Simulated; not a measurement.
Species: U+. Configuration: [Rn] 5f3 7s2. Calculated with a radial shooting solver on a logarithmic mesh with Libxc functionals: Dirac Kohn-Sham, PBE, spin-unpolarised, spherical densities, finite nucleus; open shells are shared between the two j in proportion to 2j + 1; Fermi nuclear charge, rms radius 5.8571 fm.

Unscreened Slater integrals over Kohn-Sham orbitals (eV). Large and small components are both included. Empty in this configuration: 6d3/2.

F0(7s1/2,7s1/2): 6.6243
F0(7s1/2,5f7/2): 8.2341
G3(7s1/2,5f7/2): 0.66878
F0(7s1/2,5f5/2): 8.2612
G3(7s1/2,5f5/2): 0.62686
F0(7s1/2,6p3/2): 8.0147
G1(7s1/2,6p3/2): 0.96366
F0(7s1/2,6d3/2): 7.3550
G2(7s1/2,6d3/2): 2.7122
F0(5f7/2,5f7/2): 16.830
F2(5f7/2,5f7/2): 8.1816
F4(5f7/2,5f7/2): 5.2675
F6(5f7/2,5f7/2): 3.8389
F0(5f7/2,5f5/2): 17.069
F2(5f7/2,5f5/2): 8.3087
F4(5f7/2,5f5/2): 5.3533
G2(5f7/2,5f5/2): 8.3003
G4(5f7/2,5f5/2): 5.3490
G6(5f7/2,5f5/2): 3.9000
F0(5f7/2,6p3/2): 14.293
F2(5f7/2,6p3/2): 6.5603
G2(5f7/2,6p3/2): 4.7230
G4(5f7/2,6p3/2): 3.4166
F0(5f7/2,6d3/2): 10.666
F2(5f7/2,6d3/2): 3.8334
G3(5f7/2,6d3/2): 1.9336
G5(5f7/2,6d3/2): 1.4246
F0(5f5/2,5f5/2): 17.318
F2(5f5/2,5f5/2): 8.4466
F4(5f5/2,5f5/2): 5.4476
F0(5f5/2,6p3/2): 14.427
F2(5f5/2,6p3/2): 6.5452
G2(5f5/2,6p3/2): 4.6018
G4(5f5/2,6p3/2): 3.3466
F0(5f5/2,6d3/2): 10.722
F2(5f5/2,6d3/2): 3.7666
G1(5f5/2,6d3/2): 2.5745
G3(5f5/2,6d3/2): 1.8381
F0(6p3/2,6p3/2): 13.060
F2(6p3/2,6p3/2): 7.1391
F0(6p3/2,6d3/2): 10.231
F2(6p3/2,6d3/2): 4.8884
G1(6p3/2,6d3/2): 5.5022
G3(6p3/2,6d3/2): 3.4264
F0(6d3/2,6d3/2): 8.7646
F2(6d3/2,6d3/2): 4.6009

The calculation behind this took 0.31 s of wall time on one thread of Arm Neoverse N1. The host was shared with other jobs, which can slow a run.
